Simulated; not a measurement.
Reactions of CH₄F₂OSi (`C[Si](O)(F)F`).

Computed with an electronic-structure code on PBE0-D4/def2-TZVP structures; ΔE is electronic, products minus reactants. CBS: MP2 limit from def2 TZ/QZ plus the TZ coupled-cluster correction, frozen cores. This one scheme is used for every species. def2 core potentials past Kr. For Ge, I, Se, Zr outer-core shells are correlated without core-valence functions, which leaves a few kJ/mol of doubt a bond. Scalar relativity is left out up to krypton. One conformer a species, not always the lowest.

| reaction | CCSD(T)/CBS(def2) (kJ/mol) |
| --- | --- |
| `C[Si](O)(F)F` + CH₃OH → `C[Si](F)(F)CO` + H₂O | 131 |
| `C[Si](O)(F)F` + BH₃ → `B[Si](O)(F)F` + CH₄ | 32 |
| `C[Si](O)(F)F` + `C=CCI` → `C=C[Si](C)(O)F` + `FCI` | 234 |
| `C[Si](O)(F)F` + `[CH3][GeH]([OH])[SeH]` → `C[O][GeH]([CH3])[SeH]` + `O[SiH](F)F` | 114 |
| `C[Si](O)(F)F` + `C[O][Zr]([OH])([NH]C(C)C)[O]C` → `C[O][Zr]([OH])([NH]C(C)(C)C)[O]C` + `O[SiH](F)F` | ? |
| `C[Si](O)(F)F` + `CBOCC` → `CCO[Si](C)(F)F` + `CBO` | ? |
| `C[Si](O)(F)F` + H₂ → `O[SiH](F)F` + CH₄ | -11 |
| `C[Si](O)(F)F` + `CCO` → `CCO[Si](C)(F)F` + H₂O | -5 |

(1) Fill in the missing values. (An estimate is asked.)

Largest T1 diagnostic: 0.015, for `C[O][Zr]([OH])([NH]C(C)C)[O]C`.

## Answers

(1) Computed: `C[Si](O)(F)F` + `C[O][Zr]([OH])([NH]C(C)C)[O]C` → `C[O][Zr]([OH])([NH]C(C)(C)C)[O]C` + `O[SiH](F)F`: +41.4 kJ/mol; `C[Si](O)(F)F` + `CBOCC` → `CCO[Si](C)(F)F` + `CBO`: +5.7 kJ/mol.

Wall times of runs on species here (2 to 28 atoms): PBE0-D4/def2-TZVP relaxation (20 runs), 0.15 s to 4.1 min each on 2 to 10 threads, plus one NVIDIA H100 GPU for 6 of the runs; PBE0-D4/def2-TZVP vibrational analysis (13 runs), 0.15 s to 5 min each on 2 to 4 threads. They ran on various AMD EPYC and Arm Neoverse processors (where recorded). Some hosts and some GPUs were shared with other jobs. The program was a development build.
